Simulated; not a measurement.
All-electron atom: Am II in [Rn] 5f7 7s0.75 7p0.25 (fractional occupations, a model configuration).

Method: Dirac Kohn-Sham, LDA (Slater exchange, Perdew-Wang correlation), spin-unpolarised, spherical densities, point nucleus; open shells fill j = l - 1/2 first; computed with a radial shooting solver on a logarithmic mesh with Libxc functionals.

Energy parts (hartree):
part                       energy
total                 -30505.6516
kinetic                38146.4280
electron-nucleus      -79468.8031
Hartree                11309.9217
exchange-correlation    -493.1982

Orbitals (lengths in bohr, moments of r in powers of bohr; r(90%) holds 90 % of the orbital's charge):
orbital,occ.,eigenvalue (hartree),r(90%),<1/r>,small-component weight
1s1/2,2,-4602.886,0.0242,130.6,1.38e-01
2s1/2,2,-870.3784,0.0853,33.22,3.26e-02
2p1/2,2,-840.0623,0.0737,33.09,3.28e-02
2p3/2,4,-674.8965,0.0878,23.65,2.73e-02
3s1/2,2,-222.0632,0.207,12.03,1.12e-02
3p1/2,2,-208.3046,0.199,11.91,1.12e-02
3p3/2,4,-169.9266,0.226,9.412,9.59e-03
3d3/2,4,-148.4466,0.201,9.319,9.49e-03
3d5/2,6,-140.8053,0.209,8.832,9.10e-03
4s1/2,2,-57.72457,0.435,5.159,4.14e-03
4p1/2,2,-51.47793,0.437,5.043,4.03e-03
4p3/2,4,-41.30015,0.490,4.180,3.41e-03
4d3/2,4,-31.44859,0.495,4.006,3.20e-03
4d5/2,6,-29.59849,0.510,3.834,3.05e-03
4f5/2,6,-16.61722,0.512,3.581,2.71e-03
4f7/2,8,-16.12171,0.520,3.516,2.65e-03
5s1/2,2,-13.13775,0.884,2.316,1.38e-03
5p1/2,2,-10.65090,0.924,2.201,1.28e-03
5p3/2,4,-8.13325,1.04,1.875,1.05e-03
5d3/2,4,-4.51196,1.18,1.653,8.51e-04
5d5/2,6,-4.13839,1.22,1.586,8.01e-04
6s1/2,2,-2.10188,1.98,0.9640,3.29e-04
6p1/2,2,-1.38373,2.25,0.8493,2.60e-04
6p3/2,4,-0.99251,2.65,0.7080,1.89e-04
5f5/2,6,-0.34926,2.20,1.023,3.64e-04
7s1/2,0.75,-0.34811,5.32,0.3403,4.46e-05
5f7/2,1,-0.30704,2.31,0.9875,3.43e-04
7p1/2,0.25,-0.22582,6.59,0.2736,2.88e-05
7p3/2,0,-0.18858,7.47,0.2391,2.30e-05

The highest occupied level is 7p1/2 at -6.145 eV. Summed over all electrons, <r^2> = 74.45 bohr^2, which gives a Langevin (diamagnetic) susceptibility term of -59 x 10^-6 cm^3/mol.

Timing: the calculation behind this took 0.26 s of wall time on one thread (processor not recorded).
